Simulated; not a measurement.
Program: an electronic-structure code.

input.yaml

```yaml
crystal:
  periodic: [false, false, false]
  atoms:
    - { symbol: B, position_ang: [0.027154, -0.462147, 0.066145] }
    - { symbol: O, position_ang: [-0.0795, -0.771971, 1.373434] }
    - { symbol: H, position_ang: [-0.983742, -0.649909, 1.699315] }
    - { symbol: Cl, position_ang: [1.613003, -0.639691, -0.698219] }
    - { symbol: H, position_ang: [-0.890767, -0.086011, -0.596149] }
    - { symbol: P, position_ang: [0.852365, 3.119675, 1.209963] }
    - { symbol: H, position_ang: [1.90363, 2.162573, 1.164887] }
    - { symbol: H, position_ang: [0.397458, 2.804063, -0.103033] }
    - { symbol: H, position_ang: [-0.053101, 2.21212, 1.831956] }
basis:
  gaussian: { orbitals: "6-31G*" }
hamiltonian:
  xc: b3lyp
  dispersion: d4
neb:
  order_check: false
  images: 7
  f_tol: 0.03
  max_iterations: 8
  spring: { min: 2.0, max: 10.0 }
  final_atoms:
    - { symbol: B, position_ang: [0.027154, -0.462147, 0.066145] }
    - { symbol: O, position_ang: [-0.0795, -0.771971, 1.373434] }
    - { symbol: H, position_ang: [-0.983742, -0.649909, 1.699315] }
    - { symbol: Cl, position_ang: [1.613003, -0.639691, -0.698219] }
    - { symbol: H, position_ang: [-0.890767, -0.086011, -0.596149] }
    - { symbol: P, position_ang: [0.852365, 3.119675, 1.209963] }
    - { symbol: H, position_ang: [1.90363, 2.162573, 1.164887] }
    - { symbol: H, position_ang: [0.397458, 2.804063, -0.103033] }
    - { symbol: H, position_ang: [-0.053101, 2.21212, 1.831956] }
  initial_path: idpp
```

Run as:

```bash
$ dft run input.yaml --threads 1 --pin off --max-ram 2048MiB --backend cpu --events-out ev --progress --plain --runs-dir out
```

What happens when this is run?

The input was rejected before any iteration.

```
Error: invalid value for `neb.final_atoms`: is identical to crystal.atoms — the two endpoints must differ for a path to exist
```

Run time: the B3LYP-D4/6-31G* path search behind this (9 atoms in its input) lasted 0.03 s of wall time on one thread of Arm Neoverse V1. The host was shared, so the time is rough. The program was a development build.
